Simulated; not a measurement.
Neutral meitnerium, configuration [Rn] 5f14 6d6 7s2 7p1 (a chosen configuration; the ground configuration is not known).

All-electron calculation, scalar-relativistic Kohn-Sham, PBE, spin-polarised, spherical densities, finite nucleus; open shells are filled with parallel spins first (spin-orbit coupling, left out, can overturn this in heavy ions); Fermi nuclear charge, rms radius 6.02 fm (estimated from 0.836 A^(1/3) + 0.57 fm). Program: a radial shooting solver on a logarithmic mesh with Libxc functionals.

Energy parts (hartree):
part                        energy
total                  -43589.2146
kinetic                 56377.8934
electron-nucleus      -114979.7094
Hartree                 15660.1773
exchange-correlation     -647.5758

Orbitals (lengths in bohr, moments of r in powers of bohr):
| orbital | occ. | eigenvalue (hartree) | <r> |
|---|---|---|---|
| 1s up | 1 | -6558.794 | 0.01033 |
| 1s down | 1 | -6558.794 | 0.01033 |
| 2s up | 1 | -1317.348 | 0.04335 |
| 2s down | 1 | -1317.344 | 0.04335 |
| 2p up | 3 | -1009.067 | 0.04307 |
| 2p down | 3 | -1009.063 | 0.04307 |
| 3s up | 1 | -350.2605 | 0.1129 |
| 3s down | 1 | -350.2588 | 0.1129 |
| 3p up | 3 | -267.6522 | 0.1216 |
| 3p down | 3 | -267.6505 | 0.1216 |
| 3d up | 5 | -214.4655 | 0.1120 |
| 3d down | 5 | -214.4624 | 0.1120 |
| 4s up | 1 | -98.37173 | 0.2409 |
| 4s down | 1 | -98.36804 | 0.2410 |
| 4p up | 3 | -71.60649 | 0.2683 |
| 4p down | 3 | -71.60321 | 0.2683 |
| 4d up | 5 | -51.35048 | 0.2770 |
| 4d down | 5 | -51.34656 | 0.2770 |
| 4f up | 7 | -32.11017 | 0.2639 |
| 4f down | 7 | -32.10642 | 0.2639 |
| 5s up | 1 | -24.72415 | 0.4786 |
| 5s down | 1 | -24.71518 | 0.4786 |
| 5p up | 3 | -15.90098 | 0.5509 |
| 5p down | 3 | -15.89327 | 0.5509 |
| 5d up | 5 | -8.63712 | 0.6251 |
| 5d down | 5 | -8.62958 | 0.6249 |
| 6s up | 1 | -4.26789 | 1.001 |
| 6s down | 1 | -4.23147 | 0.9958 |
| 6p up | 3 | -2.02082 | 1.258 |
| 5f up | 7 | -1.98073 | 0.7766 |
| 5f down | 7 | -1.96389 | 0.7726 |
| 6p down | 3 | -1.95212 | 1.250 |
| 7s up | 1 | -0.40431 | 2.559 |
| 6d up | 5 | -0.35889 | 1.889 |
| 7s down | 1 | -0.32801 | 2.637 |
| 6d down | 1 | -0.26927 | 1.920 |
| 7p up | 1 | -0.09336 | 4.162 |

The highest occupied level is 7p up at -2.540 eV. The spin density at the nucleus is -29.8 e/bohr^3 (1s -0.9, 2s -8.8, 3s 3.6, 4s 5.8, 5s 0.9, 6s -136.9, 7s 106.6).

Run time: the calculation behind this needed 0.43 s of wall time on one thread (processor not recorded).
